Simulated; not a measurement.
Neutral oganesson, 118 electrons, occupied as [Rn] 5f14 6d10 7s2 7p6 (a chosen configuration; the ground configuration is not known).

Calculated with a radial shooting solver on a logarithmic mesh with Libxc functionals: scalar-relativistic Kohn-Sham, exchange-only PBE, spin-unpolarised, spherical densities, point nucleus.

Energy parts (eV):
total: -1482619.03
kinetic: 2154851.29
electron-nucleus: -4129746.93
Hartree: 512785.03
exchange: -20508.42

Orbitals (lengths in bohr, moments of r in powers of bohr):
\begin{tabular}{lrrr}
orbital & occ. & eigenvalue (eV) & <r^4> \\ \hline
1s & 2 & -226066.2 & 4.150e-08 \\
2s & 2 & -47420.40 & 4.842e-06 \\
2p & 6 & -33519.46 & 7.055e-06 \\
3s & 2 & -12868.52 & 0.0001772 \\
3p & 6 & -9201.154 & 0.0003036 \\
3d & 10 & -7334.907 & 0.0002506 \\
4s & 2 & -3789.477 & 0.003301 \\
4p & 6 & -2611.526 & 0.006029 \\
4d & 10 & -1903.611 & 0.007380 \\
4f & 14 & -1276.729 & 0.006481 \\
5s & 2 & -1049.442 & 0.04580 \\
5p & 6 & -653.3877 & 0.09189 \\
5d & 10 & -389.8975 & 0.1519 \\
6s & 2 & -225.3096 & 0.6828 \\
5f & 14 & -153.2234 & 0.2946 \\
6p & 6 & -110.5896 & 1.761 \\
6d & 10 & -34.8639 & 5.643 \\
7s & 2 & -27.6298 & 17.95 \\
7p & 6 & -6.2037 & 124.8 \\
\end{tabular}

The highest occupied level is 7p at -6.204 eV. Summed over all electrons, <r^2> = 99.63 bohr^2, which gives a Langevin (diamagnetic) susceptibility term of -78.9 x 10^-6 cm^3/mol. The density falls to 0.001 e/bohr^3 at r = 4.85 bohr.

Cost: the calculation behind this needed 0.17 s (wall time) on one thread (processor not recorded).
